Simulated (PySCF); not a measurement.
An unknown is described by computed data only.

Formula: C5H7ClO3.

* 13C NMR: chemical shifts (computed TMS as zero) by class: 162.4 (1 C), 147.1 (1 C), 118.9 (1 C), 72.0 (1 C), 56.8 (1 C) ppm [GIAO PBE0/pcSseg-1]
* NMR, other nuclei: isotropic shieldings of nuclei other than C and H, by class: 21 (1 O), 173 (1 O), 191 (1 O), 728 (1 Cl) ppm [GIAO PBE0/pcSseg-1]
* Dipole: 1.99 D [PBE0/def2-SVPD]
* Polarisability: 86.1 au [PBE0/def2-SVPD]
* Rotational structure: rotational constants A, B, C: 4.545, 0.538, 0.484 GHz [GFN2-xTB]
* UV, strongest line: among the 6 lowest singlet transitions: S2 at 6.85 eV (181 nm, f = 0.256) [TDDFT PBE0/def2-SVPD]
* UV, first state: lowest singlet excitation: 6.64 eV (187 nm, f = 0.000) [TDDFT PBE0/def2-SVPD]
* Triplet: lowest triplet excitation (Tamm–Dancoff): 4.25 eV [TDA PBE0/def2-SVPD]
* 1H NMR: chemical shifts (computed TMS as zero) by class: 6.03 (1 H), 5.74 (1 H), 4.57 (2 H), 3.95 (3 H) ppm [GIAO PBE0/pcSseg-1]

The electronic properties come from PySCF, for the isolated species, density fitting. Levels stand in brackets. Geometry: GFN2-xTB, one conformer, isolated molecule. NMR classes are plain means over equivalent atoms (diastereotopic ones count apart unless rotation or inversion swaps them), as if these changed places fast.

Question: Propose a structure and show how it fits.

Answer: Numbering: `[CH2:1]=[C:2]([Cl:3])[CH2:4][O:5][C:6](=[O:7])[O:8][CH3:9]`. Its formula, C5H7ClO3, gives 2 degrees of unsaturation: 0 rings and 2 π bonds in the structure found. 5 carbons fall into 5 classes; from least to most shielded: carbonate carbon [C6] (162.4 ppm), vinylic C–Cl carbon [C2] (147.1 ppm), terminal =CH2 carbon [C1] (118.9 ppm), sp3 carbon bound to oxygen [C4] (72.0 ppm), methoxy carbon [C9] (56.8 ppm). Hydrogen classes from least to most shielded: 1 H on a terminal =CH2 carbon, C1 (6.03 ppm), 1 H on a terminal =CH2 carbon, C1 (5.74 ppm), 2 H on an sp3 carbon bound to oxygen, C4 (4.57 ppm), 3 H on a methoxy carbon, C9 (3.95 ppm). The other shieldings belong to: 21 ppm, carbonate carbonyl oxygen [O7]; 173 ppm, oxygen singly bound to a carbonyl carbon [O5]; 191 ppm, oxygen singly bound to a carbonyl carbon [O8]; 728 ppm, vinyl chlorine [Cl3]. The optimised geometry has point group Cs and is an asymmetric top. Structure: `C=C(Cl)COC(=O)OC`. Computed isomers that give other values at the same levels: `O=C1OCC[C@H](CCl)O1` (13C chemical shifts (computed TMS as zero) by class: 149.1 (1 C), 80.6 (1 C), 68.9 (1 C), 51.7 (1 C), 29.7 (1 C) ppm); `CC(=O)OC(=O)CCCl` (13C chemical shifts (computed TMS as zero) by class: 171.4 (1 C), 169.5 (1 C), 44.4 (1 C), 42.5 (1 C), 24.2 (1 C) ppm). The assignments are read from this structure; whether some other isomer fits the data as well wasn't checked.

Conformer computed: `[CH2:1]=[C:2]([Cl:3])[CH2:4][O:5][C:6](=[O:7])[O:8][CH3:9]`: C1–C2–C4–O5 0°, C2–C4–O5–C6 180°, C4–O5–C6–O7 0°, O5–C6–O8–C9 180°.

Wall-clock times with 16 atoms in the input: PBE0/pcSseg-1 NMR shielding (3 runs), 33 to 65 s each; TDDFT PBE0/def2-SVPD, 1.7 min. They ran on one thread of Arm Neoverse N1 (where recorded). This isn't a like-for-like benchmark. Some hosts were shared with other jobs, which can slow a run.
